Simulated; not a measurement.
Reactions of C₃H₉FOSi (`CCO[SiH](C)F`).

Program: an electronic-structure code. Geometries: PBE0-D4/def2-TZVP. ΔE: electronic, gas phase. CCSD(T)/CBS is the MP2 limit (def2-TZVPP, def2-QZVPP) plus CCSD(T) − MP2 in def2-TZVPP, frozen cores. This one scheme is used for every species. Functionals use def2-TZVPP. Triplets are unrestricted, without spin–orbit coupling. Each species was taken in one conformer, which may not be the lowest.

| reaction | B2PLYP (kJ/mol) | r2SCAN-D4 (kJ/mol) | CCSD(T)/CBS(def2) (kJ/mol) |
| --- | --- | --- | --- |
| `CCO[SiH](C)F` + `[CH3][Al]([SH])[Cl]` → `C[S][Al]([CH3])[Cl]` + `CO[SiH](C)F` | 29 | 29 | 29 |
| `CCO[SiH](C)F` + `OC(=S)S` → `CCOC(=S)S` + `C[SiH](O)F` | 7 | 5 | 4 |
| `CCO[SiH](C)F` + `O[SiH](O)S` → `C[SiH](F)S[SiH](O)O` + ethanol | 39 | 28 | 33 |
| `CCO[SiH](C)F` + `S[Si]Cl` → `CS[Si]Cl` + `CO[SiH](C)F` | 23 | 22 | 25 |
| `CCO[SiH](C)F` + `N[SiH](Cl)Cl` → `C[SiH](F)N[SiH](Cl)Cl` + ethanol | 43 | 39 | 37 |
| `CCO[SiH](C)F` + H–F → `C[SiH](F)F` + ethanol | -46 | -45 | -39 |
| `CCO[SiH](C)F` + CH₃OH → `C[SiH](F)CO` + ethanol | 132 | 127 | 130 |
| `CCO[SiH](C)F` → `CO[SiH](C)F` + `[CH2]` (triplet) | 436 | 423 | 446 |
| `CCO[SiH](C)F` + `BNB` → `BN(B)CC` + `C[SiH](O)F` | -12 | -13 | -19 |
| `CCO[SiH](C)F` + CH₃OH → `CO[SiH](C)F` + ethanol | -3 | -3 | -1 |

Largest T1 diagnostic: 0.017, for `OC(=S)S`.

Wall times of runs on species here (2 to 15 atoms): PBE0-D4/def2-TZVPP single point (21 runs), 0.15 to 8 s each on 2 to 4 threads, plus one NVIDIA H100 GPU for 4 of the runs; PBE0-D4/def2-TZVP vibrational analysis (16 runs), 1.2 s to 2.8 min each on 2 to 4 threads. They ran on various AMD EPYC and Arm Neoverse processors (where recorded). Some hosts and some GPUs were shared, so the times are rough. The program was a development build.
